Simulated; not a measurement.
Reactions of `C=[C]([SiH3])[GeH3]`.

Calculated with an electronic-structure code (gas phase, PBE0-D4/def2-TZVP geometries, no zero-point term in ΔE). CCSD(T)/CBS adds triple-zeta CCSD(T) − MP2 to the extrapolated MP2 energy (def2 sets, frozen cores). This one scheme is used for every species. DFT in def2-TZVPP. Elements past krypton have def2 core potentials. For Br, Cd, Ge, In outer-core shells are correlated without core-valence functions, which leaves a few kJ/mol of doubt a bond. Scalar relativity is left out up to krypton. Each species was taken in one conformer, which may not be the lowest.

| reaction | ωB97M-V (kJ/mol) |
| --- | --- |
| `C=[C]([SiH3])[GeH3]` → `C[SiH]1[CH2][GeH2]1` | -38 |
| `C=[C]([SiH3])[GeH3]` + `[F][InH][F]` → `[F][InH][GeH3]` + `C=C(F)[SiH3]` | 62 |
| `C=[C]([SiH3])[GeH3]` + `C#C` → `C#CC(=C)[SiH3]` + GeH₄ | -7 |
| `C=[C]([SiH3])[GeH3]` + `OPO` → `O[P](O)[GeH3]` + `C=C[SiH3]` | -14 |
| `C=[C]([SiH3])[GeH3]` + `[CH3][Al]([OH])[F]` → `[CH3][Al]([F])[O][GeH3]` + `C=C[SiH3]` | -43 |
| `C=[C]([SiH3])[GeH3]` + `BO` → `B[O][GeH3]` + `C=C[SiH3]` | -31 |
| `C=[C]([SiH3])[GeH3]` + NH₃ → `C=C(N)[SiH3]` + GeH₄ | 33 |
| `C=[C]([SiH3])[GeH3]` + `[OH][Cd][Br]` → `[SiH3][O][Cd][Br]` + `C=[CH][GeH3]` | -102 |
| `C=[C]([SiH3])[GeH3]` + `NC(=O)S` → `O=C(S)N[SiH3]` + `C=[CH][GeH3]` | -48 |
| `C=[C]([SiH3])[GeH3]` + `[OH][Al]([OH])[O][SiH3]` → `[OH][Al]([O][SiH3])[O][SiH3]` + `C=[CH][GeH3]` | -102 |

(1) Give the CCSD(T)/CBS values in the same order. (Best estimate.)

Largest T1 diagnostic: 0.017, for `[F][InH][F]`.

Answers

(1) Computed: -35, 76, -2, -8, -39, -27, 45, -100, -49, -101 kJ/mol.

Wall-clock times of runs on species here (4 to 13 atoms): PBE0-D4/def2-TZVPP single point (24 runs), 0.4 to 6.5 s each; PBE0-D4/def2-TZVP vibrational analysis (18 runs), 6 s to 3.1 min each. They ran on 2 to 8 threads of various AMD EPYC, Arm Neoverse and Intel Xeon processors (where recorded). Some hosts were shared, so the times are rough. The program was a development build.
